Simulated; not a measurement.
Species: At V. Configuration: [Hg] 6p1. Calculated with a radial shooting solver on a logarithmic mesh with Libxc functionals: scalar-relativistic Kohn-Sham, PBEsol, spin-unpolarised, spherical densities, finite nucleus; Fermi nuclear charge, rms radius 5.5391 fm. Some entries of the table are withheld. Estimate them.

orbital  occ.  eigenvalue (hartree)  r(max) (bohr)
1s          2             -3523.084       0.009306
2s          2             -640.0656        0.05435
2p          6             -544.9313            (1)
3s          2             -157.3513         0.1533
3p          6             -130.3466         0.1542
3d         10                   (2)         0.1257
4s          2             -38.23792         0.3435
4p          6             -29.38855            (3)
4d         10             -19.51554         0.3685
4f         14              -8.71174         0.3273
5s          2              -8.39970         0.7357
5p          6              -5.84048         0.8191
5d         10              -2.98981         0.9630
6s          2              -2.13044          1.658
6p          1              -1.54745          1.974

Answer. 
(1) 2p r(max) (bohr): 0.04556
(2) 3d eigenvalue (hartree): -103.9837
(3) 4p r(max) (bohr): 0.3637

The calculation behind this needed 0.15 s (wall time) on one thread (processor not recorded).
